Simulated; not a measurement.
A set of 12 reactions (ligand exchange), with CCSD(T)/CBS values in kJ/mol:

```tsv
reaction	ΔE
`PB1C[SiH2]1` + `N=C(F)F` → `FC(F)=NP` + `B1C[SiH2]1`	57.6
`[CH3][Hf]([F])([F])[Cl]` + H–F → `[CH3][Hf]([F])([F])[F]` + HCl	-13.6
`CO[SiH](N)F` + `[OH][GeH3]` → `CO[SiH](F)[O][GeH3]` + NH₃	-70.0
`C[O][Zr]([Cl])([N]=C=O)[O]C` + `CC(C)N` → `C[O][Zr]([Cl])([NH]C(C)C)[O]C` + `N=C=O`	67.9
`[OH][Zr]([OH])([OH])[F]` + H–F → `[OH][Zr]([OH])([F])[F]` + H₂O	-49.9
`C[SiH](N)Br` + CH₃OH → `CO[SiH](N)Br` + CH₄	-107.2
`[SiH3][SiH2]O[SiH2]S` + `C[O][Mg][OH]` → `C[O][Mg][O][SiH3]` + `[SiH3]O[SiH2]S`	-130.1
`B[CH2][AlH2]` + `N=CO` → `BOC=N` + `[CH3][AlH2]`	-70.4
`CC#[C][GeH2][OH]` + NH₃ → `[NH2][GeH2][OH]` + `C#CC`	15.2
`C=[C]([GaH2])[InH2]` + H–F → `[F][InH2]` + `C=[CH][GaH2]`	-85.3
`F[SiH2]P[SiH3]` + `N[SiH2][SiH3]` → `F[SiH2]N[SiH2][SiH3]` + `[SiH3]P`	-56.2
`C[SiH2][SiH](O)F` + HBr → `O[SiH](F)[SiH2]Br` + CH₄	-102.7
```

Calculated with an electronic-structure code (gas phase, PBE0-D4/def2-TZVP geometries, no zero-point term in ΔE). CBS: MP2 limit from def2 TZ/QZ plus the TZ coupled-cluster correction, frozen cores. This one scheme is used for every species. DFT in def2-TZVPP. B3LYP here is the variant with VWN-RPA as its local correlation; programs differ in this. Elements past krypton have def2 core potentials. For Br, Ga, Ge, Hf, In, Mg, Zr outer-core shells are correlated without core-valence functions, which leaves a few kJ/mol of doubt a bond. Scalar relativity is left out up to krypton. One conformer a species, not always the lowest.

(1) Give the mean, mean absolute and largest difference (level minus CCSD(T)/CBS, kJ/mol) for: r2SCAN-D4, PBE0-D4, B3LYP-D4, PBE, r2SCAN, PBE0, B3LYP, MP2/def2-TZVPP, SCS-MP2/def2-TZVPP, CCSD/def2-TZVPP, MP2/def2-QZVPP, SCS-MP2/def2-QZVPP, HF/CBS(def2), MP2/CBS(def2). (Best estimate.)

The largest T1 diagnostic in the set is 0.018, for `N=C=O` (customary mark 0.02).

CCSD(T)/CBS is a level of theory with its own doubt, and the functionals carry their triple-zeta basis error, so these figures describe this set and don't rank the functionals.

Answers

(1) Computed: 
```json
{"level": "r2SCAN-D4", "mean": "-0.3", "mean absolute": "5.6", "largest": "-16.6"}
{"level": "PBE0-D4", "mean": "4.7", "mean absolute": "6.4", "largest": "22.6"}
{"level": "B3LYP-D4", "mean": "-2.5", "mean absolute": "4.2", "largest": "-14.3"}
{"level": "PBE", "mean": "4.4", "mean absolute": "10.3", "largest": "27.5"}
{"level": "r2SCAN", "mean": "-0.3", "mean absolute": "6.0", "largest": "-18.2"}
{"level": "PBE0", "mean": "4.4", "mean absolute": "7.7", "largest": "17.8"}
{"level": "B3LYP", "mean": "-3.1", "mean absolute": "7.0", "largest": "-25.0"}
{"level": "MP2/def2-TZVPP", "mean": "0.7", "mean absolute": "3.0", "largest": "11.7"}
{"level": "SCS-MP2/def2-TZVPP", "mean": "-2.3", "mean absolute": "4.2", "largest": "-12.8"}
{"level": "CCSD/def2-TZVPP", "mean": "-0.6", "mean absolute": "3.0", "largest": "6.3"}
{"level": "MP2/def2-QZVPP", "mean": "0.2", "mean absolute": "2.9", "largest": "8.6"}
{"level": "SCS-MP2/def2-QZVPP", "mean": "-2.6", "mean absolute": "3.7", "largest": "-13.5"}
{"level": "HF/CBS(def2)", "mean": "-8.5", "mean absolute": "14.7", "largest": "37.0"}
{"level": "MP2/CBS(def2)", "mean": "0.5", "mean absolute": "3.2", "largest": "7.7"}
```

Wall-clock times of runs on species here (2 to 24 atoms): PBE0-D4/def2-TZVPP single point (44 runs), 0.15 to 19 s each on 2 to 4 threads, plus one NVIDIA H100 GPU for 3 of the runs; B3LYP-D4/def2-TZVPP single point (44 runs), 0.25 to 21 s each on 2 to 4 threads, plus one NVIDIA H100 GPU for 3 of the runs; CCSD(T)/def2-QZVPP single point (15 runs), 0.75 s to 9.2 min each on 2 to 4 threads, plus one NVIDIA H100 GPU for 3 of the runs; MP2/def2-QZVPP single point (28 runs), 2.3 to 49 s each on 2 to 4 threads, plus one NVIDIA H100 GPU for 5 of the runs; CCSD(T)/def2-TZVPP single point (44 runs), 0.25 s to 16 min each on 2 to 4 threads, plus one NVIDIA H100 GPU for 7 of the runs; PBE0-D4/def2-TZVP vibrational analysis (37 runs), 0.8 s to 6.4 min each on 2 to 4 threads, plus one NVIDIA H100 GPU for 2 of the runs. They ran on various AMD EPYC, Arm Neoverse and Intel Xeon processors (where recorded). Some hosts and some GPUs were shared, and the program was a development build.
